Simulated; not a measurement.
A set of 12 reactions (hydrogen abstraction), with CCSD(T)/CBS values in kJ/mol:

```
                                                       reaction      ΔE
                 `O=C=[N][SnH3]` + Cl• → `O=C=[N][SnH2]`• + HCl  -112.8
`O[Si](O)(F)O[SiH3]` + `[SiH3]`• → `O[Si](O)(F)O[SiH2]`• + SiH₄     7.9
  `O[Si](O)(F)O[SiH3]` + `[CH3]`• → `O[Si](O)(F)O[SiH2]`• + CH₄   -57.5
        `C[O][GeH]([OH])[Cl]` + H• → `C[O][Ge]([OH])[Cl]`• + H₂   -82.0
                 `[Cl][SbH2]` + `[SiH3]`• → `[Cl][SbH]`• + SiH₄  -116.6
                           `CC(=O)O` + H• → `[CH2]C(=O)O`• + H₂   -14.4
                                    `BBr` + H• → `[BH]Br`• + H₂     0.4
              `Cl[SiH](Cl)Cl` + `[OH]`• → `Cl[Si](Cl)Cl`• + H₂O  -119.6
                 `F[SiH](F)F` + `[SiH3]`• → `F[Si](F)F`• + SiH₄    38.2
                           `BBr` + `[SiH3]`• → `[BH]Br`• + SiH₄    54.1
   `[CH3][GaH][SH]` + `F[C](F)F`• → `[CH3][Ga][SH]`• + `FC(F)F`  -115.0
                        `[GeH3][SeH]` + H• → `[GeH3][Se]`• + H₂  -100.4
```

Program: an electronic-structure code. Geometries: PBE0-D4/def2-TZVP. ΔE: electronic, gas phase. CCSD(T)/CBS adds triple-zeta CCSD(T) − MP2 to the extrapolated MP2 energy (def2 sets, frozen cores). This one scheme is used for every species, atoms too. DFT in def2-TZVPP. Open shells (•) are unrestricted, without spin–orbit coupling. Spin–orbit coupling would lower the free atoms: a little for Cl. def2 core potentials past Kr. Bonds to Br, Ga, Ge, Sb, Se, Sn are less sure, by a few kJ/mol each and by 10 to 20 or more in all where they break to atoms, as the def2 sets lack core-valence functions. Scalar relativity is left out up to krypton. Each species was taken in one conformer, which may not be the lowest.

(1) Give the mean, mean absolute and largest difference (level minus CCSD(T)/CBS, kJ/mol) for: PBE-D4, PBE0-D4, ωB97X-V, ωB97M-V, B2PLYP, HF/def2-TZVPP, MP2/def2-TZVPP, SCS-MP2/def2-TZVPP, CCSD/def2-TZVPP, CCSD(T)/def2-TZVPP, SCS-MP2/def2-QZVPP, HF/CBS(def2), MP2/CBS(def2), CCSD/CBS(def2). (Estimate.)

The largest T1 diagnostic in the set is 0.019, for `[CH2]C(=O)O`• (customary mark 0.045).

CCSD(T)/CBS is a level of theory with its own doubt, and the functionals carry their triple-zeta basis error, so these figures describe this set and don't rank the functionals.

## Answers

(1) Computed: 
```csv
level,mean,mean absolute,largest
PBE-D4,-8.0,11.4,-26.1
PBE0-D4,-1.8,5.6,-12.3
ωB97X-V,1.5,4.3,12.6
ωB97M-V,-2.1,5.8,-10.7
B2PLYP,-3.7,4.0,-14.8
HF/def2-TZVPP,16.2,19.2,79.5
MP2/def2-TZVPP,2.7,8.9,26.0
SCS-MP2/def2-TZVPP,2.4,4.6,16.1
CCSD/def2-TZVPP,2.1,4.2,15.8
CCSD(T)/def2-TZVPP,1.1,1.9,8.4
SCS-MP2/def2-QZVPP,1.7,4.2,15.9
HF/CBS(def2),15.7,19.2,78.2
MP2/CBS(def2),1.5,10.2,25.8
CCSD/CBS(def2),0.9,2.7,7.4
```

Wall times of runs on species here (2 to 11 atoms): PBE-D4/def2-TZVPP single point (30 runs), 0.1 to 15 s each on 2 to 4 threads; B97M-V/def2-TZVPP single point (28 runs), 0.15 to 62 s each on 2 to 4 threads; wB97M-V/def2-TZVPP single point (30 runs), 0.15 to 59 s each on 2 to 4 threads; MP2/def2-QZVPP single point (16 runs), 3.6 to 45 s each on 2 to 4 threads, plus one NVIDIA H100 GPU for 2 of the runs; CCSD(T)/def2-QZVPP single point (14 runs), 0.15 to 44 s each on 2 to 4 threads, plus one NVIDIA H100 GPU for 2 of the runs; PBE0-D4/def2-TZVP vibrational analysis (27 runs), 0.15 s to 3.5 min each on 2 to 4 threads. They ran on various AMD EPYC, Arm Neoverse and Intel Xeon processors (where recorded). Some hosts and some GPUs were shared, and the program was a development build.
